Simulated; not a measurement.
At4+, configuration [Xe] 4f14 5d10 6s1.5 6p1 7p0.5 (fractional occupations, a model configuration).

Method: scalar-relativistic Kohn-Sham, BLYP, spin-polarised, spherical densities, finite nucleus; open shells are filled with parallel spins first (spin-orbit coupling, left out, can overturn this in heavy ions); Fermi nuclear charge, rms radius 5.5391 fm; computed with a radial shooting solver on a logarithmic mesh with Libxc functionals.

Energy parts (hartree):
total: -22856.9217
kinetic: 26095.1910
electron-nucleus: -57120.2210
Hartree: 8578.7923
exchange-correlation: -410.6839

Orbitals (lengths in bohr, moments of r in powers of bohr; <r^-3> diverges for s and p1/2; r(90%) holds 90 % of the orbital's charge):
orbital  occ.  eigenvalue (hartree)      <r^2>  <r^-3>  r(90%)   <1/r>
1s up       1             -3524.706  0.0003253       -  0.0281   107.2
1s down     1             -3524.704  0.0003253       -  0.0281   107.2
2s up       1             -640.4503   0.004910       -   0.100   25.21
2s down     1             -640.4493   0.004910       -   0.100   25.21
2p up       3             -545.2168   0.004236   34180  0.0961   21.86
2p down     3             -545.2154   0.004236   34180  0.0961   21.86
3s up       1             -157.5352    0.03151       -   0.243   9.337
3s down     1             -157.5340    0.03151       -   0.243   9.337
3p up       3             -130.5030    0.03293    8039   0.252   8.373
3p down     3             -130.5016    0.03293    8039   0.252   8.373
3d up       5             -104.1236    0.02731   952.8   0.237   7.834
3d down     5             -104.1223    0.02731   952.8   0.237   7.834
4s up       1             -38.37787     0.1489       -   0.520   4.040
4s down     1             -38.37576     0.1489       -   0.520   4.040
4p up       3             -29.52046     0.1713    2019   0.562   3.613
4p down     3             -29.51820     0.1713    2019   0.562   3.613
4d up       5             -19.63953     0.1903   213.7   0.603   3.255
4d down     5             -19.63698     0.1903   213.7   0.603   3.255
4f up       7              -8.82899     0.2070   45.02   0.657   2.883
4f down     7              -8.82620     0.2069   45.03   0.657   2.884
5s up       1              -8.51988     0.6945       -    1.12   1.744
5s down     1              -8.51424     0.6942       -    1.12   1.744
5p up       3              -5.95876     0.8973   411.6    1.28   1.502
5p down     3              -5.95214     0.8951   412.1    1.28   1.503
5d up       5              -3.10593      1.402   31.58    1.64   1.182
5d down     5              -3.09160      1.388   31.88    1.63   1.187
6s up       1              -2.24111      3.593       -    2.54  0.7198
6s down   0.5              -2.19567      3.602       -    2.55  0.7212
6p up       1              -1.64874      5.110   67.00    3.04  0.5962
6p down     0              -1.60526      5.201   65.71    3.08  0.5913
7p up     0.5              -0.77555      19.75   20.22    5.86  0.3062

The highest occupied level is 7p up at -21.104 eV. The configuration is held as typed, so some empty levels lie below it. Spin moment in Bohr magnetons: 2. Summed over all electrons, <r^2> = 47.79 bohr^2, which gives a Langevin (diamagnetic) susceptibility term of -37.8 x 10^-6 cm^3/mol. The spin density at the nucleus is 287.8 e/bohr^3 (1s 0.0, 2s 0.5, 3s 0.4, 4s 0.1, 5s 0.2, 6s 286.5). The electron density at the nucleus is 3.809e+06 e/bohr^3 (large components only).

Time and hardware: the run behind this took 0.3 s of wall time on one thread (processor not recorded).
